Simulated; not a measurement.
All-electron atom: neutral livermorium in [Rn] 5f14 6d9 7s2 7p5 (a chosen configuration; the ground configuration is not known).

Calculated with a radial shooting solver on a logarithmic mesh with Libxc functionals: Dirac Kohn-Sham, HCTH/407, spin-unpolarised, spherical densities, point nucleus; open shells fill j = l - 1/2 first.

Energy parts (hartree):
| part | energy |
|---|---|
| total | -52535.8857 |
| kinetic | 81599.9197 |
| electron-nucleus | -151728.1211 |
| Hartree | 18376.3588 |
| exchange-correlation | -784.0432 |

Orbitals (lengths in bohr, moments of r in powers of bohr; r(max) is where P^2 peaks; r(90%) holds 90 % of the orbital's charge):
orbital	occ.	eigenvalue (hartree)	<1/r>	r(max)	r(90%)	small-component weight
1s1/2	2	-7847.019	215.6	0.004634	0.0174	2.31e-01
2s1/2	2	-1626.414	58.51	0.03184	0.0604	5.75e-02
2p1/2	2	-1575.099	57.87	0.02023	0.0507	5.76e-02
2p3/2	4	-1081.032	30.00	0.03315	0.0699	4.19e-02
3s1/2	2	-439.5281	19.97	0.09268	0.148	2.02e-02
3p1/2	2	-417.3308	19.71	0.08424	0.141	2.01e-02
3p3/2	4	-296.8673	12.29	0.1092	0.176	1.54e-02
3d3/2	4	-267.2069	12.19	0.08218	0.155	1.53e-02
3d5/2	6	-247.8487	11.21	0.08807	0.164	1.44e-02
4s1/2	2	-128.2473	8.356	0.2059	0.306	7.93e-03
4p1/2	2	-117.8508	8.182	0.2008	0.305	7.81e-03
4p3/2	4	-83.06711	5.671	0.2460	0.368	5.99e-03
4d3/2	4	-68.51034	5.507	0.2319	0.363	5.76e-03
4d5/2	6	-63.19260	5.156	0.2431	0.379	5.41e-03
4f5/2	6	-44.12161	4.950	0.1974	0.359	5.05e-03
4f7/2	8	-42.53639	4.820	0.2022	0.367	4.91e-03
5s1/2	2	-34.88332	3.838	0.4086	0.590	3.07e-03
5p1/2	2	-30.26715	3.700	0.4124	0.604	2.94e-03
5p3/2	4	-20.01968	2.732	0.4961	0.727	2.20e-03
5d3/2	4	-13.77506	2.536	0.5094	0.775	1.95e-03
5d5/2	6	-12.38069	2.390	0.5318	0.810	1.81e-03
5f5/2	6	-4.91148	2.051	0.5610	0.944	1.39e-03
5f7/2	8	-4.59571	1.997	0.5727	0.966	1.34e-03
6s1/2	2	-7.22926	1.735	0.7964	1.17	9.81e-04
6p1/2	2	-5.50111	1.613	0.8324	1.25	8.76e-04
6p3/2	4	-3.13648	1.205	1.020	1.56	5.82e-04
6d3/2	4	-1.18760	0.9755	1.173	1.95	3.92e-04
6d5/2	5	-0.97355	0.9090	1.238	2.09	3.46e-04
7s1/2	2	-0.86089	0.6910	1.710	2.73	1.99e-04
7p1/2	2	-0.43845	0.5782	1.935	3.29	1.40e-04
7p3/2	3	-0.16907	0.3922	2.613	4.92	6.43e-05

The highest occupied level is 7p3/2 at -4.601 eV. The density falls to 0.001 e/bohr^3 at r = 4.91 bohr.

Cost: the calculation behind this took 0.32 s of wall time on one thread (processor not recorded).
